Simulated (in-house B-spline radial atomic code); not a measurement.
Checks on a self-consistent run for Rf⁶⁺, [Kr] (4d3/2)3 (4d5/2)6 4f14 5s2 5p6 5d10 5f13 6s2 6p6. Level of theory: Dirac-Hartree-Fock, average of the jj configuration, Fermi nucleus of rms radius 5.95324 fm; calculated with a B-spline radial code for spherical atoms.

```csv
orbital,q,ε (Eh),<1/r>,<r²>,small-component weight
1s1/2,2,-5813.59468,155.764,0.000181325,0.17074
2s1/2,2,-1152.14575,40.6577,0.00261071,0.041345
2p1/2,2,-1115.64243,40.7579,0.00174063,0.041662
2p3/2,4,-851.15828,26.3008,0.00289012,0.03315
3s1/2,2,-308.55617,14.5252,0.0170166,0.014443
3p1/2,2,-291.70391,14.4567,0.0150744,0.014439
3p3/2,4,-228.29797,10.6249,0.0210303,0.011946
3d3/2,4,-202.43084,10.497,0.0156106,0.011783
3d5/2,6,-190.80829,9.84582,0.0171148,0.01123
4s1/2,2,-88.71370,6.22013,0.0768394,0.0054864
4p1/2,2,-80.56869,6.11849,0.0754067,0.0053957
4p3/2,4,-62.99546,4.84138,0.0994308,0.0044939
4d3/2,3,-50.59237,4.65219,0.0968883,0.0042377
4d5/2,6,-47.52109,4.43229,0.102967,0.0040462
4f5/2,6,-31.08168,4.19628,0.0908242,0.00368
4f7/2,8,-30.36000,4.1079,0.0940068,0.0035892
5s1/2,2,-24.15113,2.82692,0.309142,0.0019353
5p1/2,2,-20.67524,2.7161,0.32673,0.0018296
5p3/2,4,-15.89492,2.23593,0.427266,0.0014875
5d3/2,4,-10.72722,2.03831,0.50285,0.0012877
5d5/2,6,-10.02325,1.92793,0.541981,0.0011786
5f5/2,5.5714,-4.07783,1.52612,0.848716,0.00077964
5f7/2,7.4286,-3.95154,1.48871,0.888294,0.00074814
6s1/2,2,-6.15900,1.22575,1.38563,0.00052343
6p1/2,2,-4.91026,1.13174,1.59946,0.00045875
6p3/2,4,-3.94088,0.929136,2.17646,0.00033528
```

Electron-electron repulsion V_ee = 13200.7991 hartree.

(1) What total energy follows from the eigenvalues?

(2) Does the Dirac virial theorem hold?

(3) What diamagnetic shielding (Lamb formula) and susceptibility (Langevin formula) do the radii give?

Answers

(1) The eigenvalues count the repulsion twice, so E = Σqε - V_ee = -25438.761 - 13200.799 = -38639.560 hartree; the run printed -38639.560.

(2) For a point nucleus E = -2c²Σq·w, with w the small-component weight. Here Σq·w = 1.0266 and c = 137.0360, so the ratio E/(-2c²Σq·w) is 1.002161; the finite nucleus accounts for the departure from 1.

(3) σ = (α²/3)Σq<1/r> = 991.467/(3·137.036²) = 17599 ppm, and χ = -0.79199×10⁻⁶·Σq<r²> = -29.69×10⁻⁶ cm³/mol with Σq<r²> = 37.489 bohr². Both are non-relativistic formulas without the paramagnetism of open shells; for so heavy an element the full relativistic shielding is larger by tens of per cent and can be twice as large.

The run behind this took 1.5 s of wall time on one thread (processor not recorded).
